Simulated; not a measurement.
Basis sets compared for Cu(pzH)(SMe) (C₄H₇CuN₂S). Total charge 0; singlet. Geometry r2SCAN-D4/def2-SVP. The program on 4 threads of Arm Neoverse V2 on a shared host; times are rough, and most runs start from earlier orbitals.

```xyz
15

C    -0.566   -1.528   -0.718
C    -1.089   -1.974   -1.946
C    -1.427   -0.818   -2.634
C     1.940    1.491    3.029
Cu    0.004    0.985    0.690
N    -0.580   -0.187   -0.655
N    -1.106    0.221   -1.827
S     0.609    2.403    2.149
H    -0.183   -2.102    0.125
H    -1.207   -3.000   -2.287
H    -1.865   -0.657   -3.617
H    -1.205    1.216   -2.002
H     1.565    0.579    3.520
H     2.341    2.153    3.812
H     2.770    1.218    2.360
```

Another isomer (singlet) lies 0.12 eV lower at PBE0-D4/def2-TZVP; other spin states weren't run for this one.

Binding counts from free atoms (C triplet, Cu doublet, N quartet, S triplet, H doublet) in the same basis, without a counterpoise term.

```
           level  functions  energy (Eh)  HOMO (eV)  LUMO (eV)  binding per atom (eV)  wall time
 PBE-D4/def2-SVP        168   -2303.6044      -3.53      -1.73                   4.35      2.1 s
PBE0-D4/def2-SVP        168   -2303.6541      -4.57      -0.95                   4.22        3 s
```

**Question.** Estimate the rows for PBE-D4/def2-TZVP (with forces), PBE0-D4/def2-TZVP.

**Answer.** 
```json
{"level": "PBE-D4/def2-TZVP (with forces)", "functions": "310", "energy (Eh)": "-2304.2878", "HOMO (eV)": "-3.85", "LUMO (eV)": "-1.92", "binding per atom (eV)": "4.28", "wall time": "5.5 s"}
{"level": "PBE0-D4/def2-TZVP", "functions": "310", "energy (Eh)": "-2304.3228", "HOMO (eV)": "-4.87", "LUMO (eV)": "-1.08", "binding per atom (eV)": "4.15", "wall time": "9 s"}
```
